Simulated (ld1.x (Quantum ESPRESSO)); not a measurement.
# Building the TM semilocal potential for Cm (Z = 96) (BLYP, scalar-relativistic).

Input for ld1.x (Quantum ESPRESSO) 7.5:

```
&input
   title='Cm', zed=96., rel=1, dft='BLYP', iswitch=3,
   config='[Rn] 5f7 6d1 7s1.75 7p0',
   nld=4, rlderiv=2.65, eminld=-6.0, emaxld=5.0, deld=0.02
 /
 &inputp
   pseudotype=1, tm=.true., lloc=0,
   nlcc=.true., new_core_ps=.true., rcore=0.55,
   file_pseudopw='Cm.pp', file_wfcaegen='ae.wfc', file_wfcncgen='nc.wfc'
 /
4
6P  2  1   6.00   0.00  2.00  2.00  0.0
6D  3  2   1.00   0.00  2.45  2.45  0.0
5F  4  3   7.00   0.00  1.05  1.05  0.0
6S  1  0   2.00   0.00  1.65  1.65  0.0
 &test
   configts(1)='5f7 6s2 6p6 6d1 7s1.75 7p0'
 /
```

Command:

```bash
ld1.x < Cm.in > Cm.out
```

Output (shortened: banner, matrices, multipoles, cross overlaps and the repeated all-electron block are left out):

```
Program LD1 v.7.5
     --------------------------- All-electron run ----------------------------

     Cm
     scalar relativistic calculation

     atomic number is 96.00
     dft =BLYP   lsd =0 sic =0 latt =0  beta=0.20 tr2=1.0E-14
     Exchange-correlation= BLYP
                           (   1   3   1   3   0   0   0)
     mesh =1295 r(mesh) = 100.54967 a.u. xmin = -7.00 dx = 0.01250
     1 Ry =  13.60569312 eV, c = 137.03599908

     n l     nl                  e(Ry)          e(Ha)          e(eV)
     1 0     1S 1( 2.00)     -9481.1480     -4740.5740   -128997.5907
     2 0     2S 1( 2.00)     -1802.4530      -901.2265    -24523.6230
     2 1     2P 1( 6.00)     -1472.0476      -736.0238    -20028.2282
     3 0     3S 1( 2.00)      -461.5582      -230.7791     -6279.8190
     3 1     3P 1( 6.00)      -370.8638      -185.4319     -5045.8596
     4 0     4S 1( 2.00)      -120.7883       -60.3942     -1643.4091
     4 1     4P 1( 6.00)       -91.2466       -45.6233     -1241.4727
     3 2     3D 1(10.00)      -297.7912      -148.8956     -4051.6561
     5 0     5S 1( 2.00)       -27.6103       -13.8052      -375.6576
     5 1     5P 1( 6.00)       -18.2801        -9.1401      -248.7139
     4 2     4D 1(10.00)       -63.4615       -31.7308      -863.4379
     6 0     6S 1( 2.00)        -4.2147        -2.1074       -57.3441
     5 2     5D 1(10.00)        -8.9848        -4.4924      -122.2440
     4 3     4F 1(14.00)       -34.6583       -17.3291      -471.5498
     6 1     6P 1( 6.00)        -2.0010        -1.0005       -27.2257
     5 3     5F 1( 7.00)        -0.5906        -0.2953        -8.0353
     6 2     6D 1( 1.00)        -0.2382        -0.1191        -3.2404
     7 0     7S 1( 1.75)        -0.4193        -0.2096        -5.7049
     7 1     7P 1( 0.00)        -0.1499        -0.0750        -2.0399

     final scf error:  4.9E-15 reached in  31 iterations

     Etot =  -62453.910130 Ry,  -31226.955065 Ha, -849728.735555 eV

     Ekin =   75037.628540 Ry,   37518.814270 Ha, 1020938.946597 eV
     Encl = -159521.462774 Ry,  -79760.731387 Ha,-2170400.069029 eV
     Eh   =   23052.447670 Ry,   11526.223835 Ha,  313644.528737 eV
     Exc  =   -1022.523567 Ry,    -511.261783 Ha,  -13912.141860 eV

     normalization and overlap integrals

     s(1S/1S) =  1.000000  <r> =   0.0128  <r2> =    0.0002  r(max) =   0.0075
     s(2S/2S) =  1.000000  <r> =   0.0536  <r2> =    0.0034  r(max) =   0.0450
     s(2P/2P) =  1.000000  <r> =   0.0506  <r2> =    0.0031  r(max) =   0.0392
     s(3S/3S) =  1.000000  <r> =   0.1385  <r2> =    0.0220  r(max) =   0.1285
     s(3P/3P) =  1.000000  <r> =   0.1439  <r2> =    0.0240  r(max) =   0.1318
     s(4S/4S) =  1.000000  <r> =   0.2986  <r2> =    0.1006  r(max) =   0.2860
     s(4P/4P) =  1.000000  <r> =   0.3238  <r2> =    0.1190  r(max) =   0.3082
     s(3D/3D) =  1.000000  <r> =   0.1312  <r2> =    0.0201  r(max) =   0.1079
     s(5S/5S) =  1.000000  <r> =   0.6126  <r2> =    0.4193  r(max) =   0.5831
     s(5P/5P) =  1.000000  <r> =   0.6922  <r2> =    0.5376  r(max) =   0.6526
     s(4D/4D) =  1.000000  <r> =   0.3351  <r2> =    0.1291  r(max) =   0.3082
     s(6S/6S) =  1.000000  <r> =   1.3430  <r2> =    2.0156  r(max) =   1.2345
     s(5D/5D) =  1.000000  <r> =   0.8043  <r2> =    0.7344  r(max) =   0.7303
     s(4F/4F) =  1.000000  <r> =   0.3275  <r2> =    0.1250  r(max) =   0.2653
     s(6P/6P) =  1.000000  <r> =   1.6832  <r2> =    3.1953  r(max) =   1.4891
     s(5F/5F) =  1.000000  <r> =   1.2317  <r2> =    1.8785  r(max) =   0.9145
     s(6D/6D) =  1.000000  <r> =   3.0979  <r2> =   11.6107  r(max) =   2.2494
     s(7S/7S) =  1.000000  <r> =   3.7463  <r2> =   15.8798  r(max) =   3.1920
     s(7P/7P) =  1.000000  <r> =   5.6524  <r2> =   36.6186  r(max) =   4.7028

     ------------------------ End of All-electron run ------------------------

     --------------------- Generating NC pseudopotential ---------------------

      Generating local pot.: lloc=0, matching radius rcloc =   1.6500

      Computing core charge for nlcc:

       r > 0.55 : true rho core
      Core charge pseudized with two Bessel functions
      Integrated core pseudo-charge :  38.55

      Wfc   6P  rcut= 1.985  Using Troullier-Martins method

      Wfc   6D  rcut= 2.425  Using Troullier-Martins method

      Wfc   5F  rcut= 1.063  Using Troullier-Martins method

     ------------------- End of pseudopotential generation -------------------

     Computing logarithmic derivative in   2.66291

       Warning: n=3, l=1 expected 1 nodes, found 0
       Setting wfc to zero for this iteration
       (This warning will only be printed once per wavefunction)

     Computing logarithmic derivative in   2.66291
     Computing the partial wave expansion
       no projector for channel:   0
     R is outside the sphere for l=    1 j= 0.00
     R is outside the sphere for l=    2 j= 0.00
     R is outside the sphere for l=    3 j= 0.00

     ---------------------- Testing the pseudopotential ----------------------

     Cm
     scalar relativistic calculation

     atomic number is 96.00   valence charge is 18.00
     dft =BLYP   lsd =0 sic =0 latt =0  beta=0.20 tr2=1.0E-14
     mesh =1295 r(mesh) = 100.54967 xmin = -7.00 dx = 0.01250

     n l     nl             e AE (Ry)        e PS (Ry)    De AE-PS (Ry)
     4 3     5F   1( 7.00)       -0.59059       -0.59039       -0.00020
     1 0     6S   1( 2.00)       -4.21471       -4.21473        0.00002
     2 1     6P   1( 6.00)       -2.00105       -2.00106        0.00001
     3 2     6D   1( 1.00)       -0.23816       -0.23816       -0.00000
     2 0     7S   1( 1.75)       -0.41930       -0.43541        0.01611  !
     3 1     7P   1( 0.00)       -0.14993       -0.14993        0.00000

     eps = 6.8E-15  iter = 17

     Etot =  -62453.910130 Ry,  -31226.955065 Ha, -849728.735555 eV
     Etotps =  -341.439551 Ry,    -170.719775 Ha,   -4645.521748 eV

     Ekin =     125.409997 Ry,      62.704999 Ha,    1706.289938 eV
     Encl =    -387.460988 Ry,    -193.730494 Ha,   -5271.675295 eV
     Ehrt =     171.007729 Ry,      85.503864 Ha,    2326.678679 eV
     Ecxc =    -176.819975 Ry,     -88.409988 Ha,   -2405.758318 eV
     (Ecc =    -148.380212 Ry,     -74.190106 Ha,   -2018.815636 eV)
     Epseu=     -73.576314 Ry,     -36.788157 Ha,   -1001.056753 eV

     ---------------------- End of pseudopotential test ----------------------
```

ld1.x takes every shell without a wave as core, so the model core holds the 7s electrons as well and exchange and correlation see them twice. This cancels in the reference configuration, but the file is broken for other ones, and its errors say nothing about a proper core correction.

Generation and configuration tests took about 3.1 s on one core of a shared server CPU.
